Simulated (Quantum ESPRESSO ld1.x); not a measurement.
Results of a calculation; reference values are marked as such.
Cf LXXVI, configuration [Ar] 3d5. Code: ld1.x of Quantum ESPRESSO 7.5. Model: Dirac Kohn-Sham, PBE, spin-unpolarised, spherical densities, point nucleus; open shells are shared between the two j in proportion to 2j + 1.

Normalised radial functions P(r) = r R(r) (large component), r in bohr:

r	3d3/2	4p3/2
0.0005121	0.0001	0.0030
0.0006458	0.0002	0.0045
0.000821	0.0003	0.0070
0.001035	0.0005	0.0107
0.001306	0.0008	0.0163
0.00166	0.0013	0.0251
0.002093	0.0022	0.0379
0.002661	0.0037	0.0576
0.003356	0.0062	0.0857
0.004232	0.0105	0.1264
0.005381	0.0183	0.1865
0.006785	0.0313	0.2674
0.008557	0.0536	0.3758
0.01088	0.0933	0.5198
0.01372	0.1579	0.6868
0.0173	0.2635	0.8664
0.02199	0.4379	1.0296
0.02774	0.6946	1.1054
0.03526	1.0744	1.0115
0.04447	1.5551	0.6709
0.05608	2.1089	0.0583
0.07129	2.6496	-0.7453
0.08991	2.9726	-1.3766
0.1134	2.9271	-1.4343
0.1441	2.4236	-0.5964
0.1818	1.6367	0.8325
0.2292	0.8521	2.0490
0.2914	0.3068	2.2580
0.3675	0.0746	1.5049
0.4672	0.0099	0.5920
0.5892	0.0007	0.1363
0.7431	0.0000	0.0160

3d3/2: eigenvalue -9861.6 eV, 0 radial nodes, <r> = 0.117 bohr, 90 % of the charge inside 0.180 bohr. 4p3/2 (empty): eigenvalue -5515.9 eV, 2 radial nodes at r = 0.0571, 0.160 bohr, <r> = 0.265 bohr, 90 % of the charge inside 0.379 bohr.

Timing: the run behind this took 1.3 s on one thread (processor not recorded).
